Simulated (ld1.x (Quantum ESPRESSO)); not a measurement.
**H (Z = 1) TM: all-electron and pseudo phase curves**

H, norm-conserving Troullier–Martins (Kleinman–Bylander form), made with ld1.x (Quantum ESPRESSO) 7.5 (PBE, non-relativistic). Core none, reference 1s1. Waves: 2p channel at 0.35 Ry: rc 1.20 bohr; 1s (bound): rc 1.15 bohr. Local part: the s channel. Core correction: none.

The phase is arctan(r·u′/u) with u = r·R(r), unwrapped; energies in Ry, scanned from -2 to 5 Ry. A pole is an energy at which the radial function vanishes at the test radius. The pseudo phase is shifted by a multiple of π to meet the all-electron one at the reference energy, and phase errors are pseudo minus all-electron; the curves can meet again beyond the range given. Levels narrower than the energy grid can be missing from the lists of poles.

Q: For each channel, where are the poles, and over which energies does the pseudopotential scatter like the atom?

A:

```
channel  radius (bohr)  reference energy (Ry)  poles, all-electron  poles, pseudo  unbroken range about the reference energy with phases within 0.05 rad  phase error 1 Ry above the reference energy (rad)
      s           1.29                  -0.48                 2.48           2.52                                                        the whole range                                             +0.002
      p           1.29                   0.35                 none           none                                                        the whole range                                             -0.000
```

Phases in the p channel:

| E (Ry) | all-electron | pseudo |
| --- | --- | --- |
| -2.00 | 1.147 | 1.147 |
| -1.76 | 1.134 | 1.133 |
| -1.52 | 1.119 | 1.119 |
| -1.28 | 1.103 | 1.103 |
| -1.04 | 1.085 | 1.085 |
| -0.80 | 1.065 | 1.065 |
| -0.56 | 1.044 | 1.044 |
| -0.32 | 1.020 | 1.020 |
| -0.08 | 0.993 | 0.993 |
| 0.16 | 0.963 | 0.963 |
| 0.40 | 0.929 | 0.929 |
| 0.64 | 0.890 | 0.890 |
| 0.88 | 0.845 | 0.845 |
| 1.12 | 0.794 | 0.794 |
| 1.36 | 0.735 | 0.734 |
| 1.60 | 0.666 | 0.665 |
| 1.84 | 0.585 | 0.583 |
| 2.08 | 0.490 | 0.488 |
| 2.32 | 0.380 | 0.376 |
| 2.56 | 0.254 | 0.248 |
| 2.80 | 0.112 | 0.104 |
| 3.04 | -0.042 | -0.052 |
| 3.28 | -0.201 | -0.215 |
| 3.52 | -0.359 | -0.375 |
| 3.76 | -0.508 | -0.526 |
| 4.00 | -0.643 | -0.662 |
| 4.24 | -0.762 | -0.782 |
| 4.48 | -0.865 | -0.885 |
| 4.72 | -0.954 | -0.974 |
| 4.96 | -1.030 | -1.050 |

Time and hardware: the run behind this took 0.19 s of wall time on one thread (processor not recorded).
